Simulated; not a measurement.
The numbers below are computed, except where a source is named.
All-electron atom: Ar IV in [Ne] 3s2 3p3 (the NIST ground configuration). Code: a radial shooting solver on a logarithmic mesh with Libxc functionals. Model: non-relativistic Kohn-Sham, LDA (Slater exchange, Perdew-Wang correlation), spin-unpolarised, spherical densities, point nucleus.

Radial electron density D(r) = 4 pi r^2 rho(r):

```
   r/bohr * D(r) (the largest magnitude, 20.8, reaches the edge; | marks zero)
 0.003977 | *
 0.005056 |  *
 0.006377 |   *
 0.008106 |     *
  0.01022 |        *
  0.01289 |            *
  0.01639 |                  *
  0.02067 |                         *
  0.02628 |                                 *
  0.03314 |                                          *
  0.04212 |                                                 *
  0.05312 |                                                      *
  0.06753 |                                                     *
  0.08517 |                                                *
   0.1083 |                                         *
   0.1365 |                                     *
   0.1736 |                                        *
   0.2189 |                                                *
   0.2761 |                                                      *
   0.3509 |                                                   *
   0.4426 |                                     *
   0.5626 |                     *
   0.7096 |           *
    0.902 |          *
    1.138 |           *
    1.446 |         *
    1.824 |    *
    2.318 | *
    2.924 *
    3.717 *
    4.687 *
```

D(r) has 3 maxima, at r = 0.0589, 0.292, 1.12 bohr, and minima at 0.142, 0.833 bohr, inside which lie 2.18, 10.43 electrons.

The run behind this took 0.04 s on one thread (processor not recorded).
